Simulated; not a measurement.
Starting geometry of a relaxation: [AlBr2]+ (intended: SMILES [Br][Al+][Br]), positions of Al1 and Br3 exchanged.

```xyz
3

Al     0.1444    -1.7438     1.3481
Br    -0.1500     1.7408    -1.3499
Br     0.0056     0.0030     0.0018
```
Charge +1, spin multiplicity 1.

Level of theory: PBE/def2-TZVP, restricted as run.

After 5 energy evaluations the energy has fallen by 44.6 kJ/mol and it keeps the bonding that the shown geometry already has, which is not the intended one. The end point (C∞v): not proven a minimum (small imaginary modes left: 25i, 25i cm⁻¹).

Final geometry:
```xyz
3

Al     0.1607    -1.9289     1.4919
Br    -0.1621     1.8927    -1.4670
Br     0.0014     0.0362    -0.0249
```

Another start of this set ends 269.9 kJ/mol lower at this level (the intended structure, SMILES [Br][Al+][Br]; D∞h). Bonds are judged by distance (1.2 times the sum of covalent radii, 1.32 for bridging hydrogen, 1.5 where pieces are held stiffly; atoms across a flat four-ring of two O, N, S or halogen bridges, and doubly bridged s-block atoms, are not joined).
